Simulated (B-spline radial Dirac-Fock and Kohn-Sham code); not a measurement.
X-ray scattering factor of No⁵⁰⁺

System: No⁵⁰⁺, [Kr] 4d10 4f6.

The run's input, task.json:

```json
{"items": [{
  "Z": 102,
  "q": 50,
  "cfg": [[1, 0, 2], [2, 0, 2], [2, 1, 6], [3, 0, 2], [3, 1, 6], [3, 2, 10], [4, 0, 2], [4, 1, 6], [4, 2, 10], [4, 3, 6]],
  "A": 259,
  "rrms": 5.8989,
  "do": ["scatter"],
  "s": [0.0, 0.05, 0.1, 0.15, 0.2, 0.25, 0.3, 0.35, 0.4, 0.45, 0.5, 0.6, 0.7, 0.8, 0.9, 1.0, 1.1, 1.2, 1.4, 1.6, 1.8, 2.0, 2.5, 3.0, 3.5, 4.0, 5.0, 6.0],
  "pz": [0, 0.1, 0.2, 0.3, 0.4, 0.5, 0.6, 0.8, 1.0, 1.2, 1.4, 1.6, 1.8, 2.0, 2.5, 3.0, 4.0, 5.0, 7.0, 10.0, 15.0, 20.0, 30.0, 40.0, 60.0, 100.0],
  "hv_scatter": [1000, 5000, 10000, 17479.3, 20000, 200000, 500000, 1000000]
}]}
```

Run with: `python xray_run.py task.json out`

The computed values come from an atomic code on a B-spline grid: configuration-average Dirac-Fock orbitals. f₀ is the Fourier transform of the spherical electron density, S the Waller-Hartree incoherent function, and s = sin θ/λ.

| s (Å⁻¹) | f₀ | S |
| --- | --- | --- |
| 0 | 52.000 | 0.000 |
| 0.05 | 51.955 | 0.033 |
| 0.1 | 51.822 | 0.133 |
| 0.15 | 51.601 | 0.298 |
| 0.2 | 51.293 | 0.526 |
| 0.25 | 50.902 | 0.815 |
| 0.3 | 50.430 | 1.162 |
| 0.35 | 49.880 | 1.563 |
| 0.4 | 49.257 | 2.015 |
| 0.45 | 48.565 | 2.513 |
| 0.5 | 47.809 | 3.052 |
| 0.6 | 46.126 | 4.236 |
| 0.7 | 44.252 | 5.527 |
| 0.8 | 42.236 | 6.888 |
| 0.9 | 40.125 | 8.286 |
| 1 | 37.967 | 9.693 |
| 1.1 | 35.804 | 11.085 |
| 1.2 | 33.676 | 12.446 |
| 1.4 | 29.650 | 15.040 |
| 1.6 | 26.083 | 17.441 |
| 1.8 | 23.067 | 19.658 |
| 2 | 20.611 | 21.718 |
| 2.5 | 16.491 | 26.288 |
| 3 | 14.096 | 30.088 |
| 3.5 | 12.307 | 33.144 |
| 4 | 10.672 | 35.574 |
| 5 | 7.872 | 39.177 |
| 6 | 6.088 | 41.788 |

f₀ starts at the number of electrons, 52, and has fallen to half at s ≈ 1.61 Å⁻¹. The sum of ⟨r²⟩ over the electrons is 2.421 bohr².
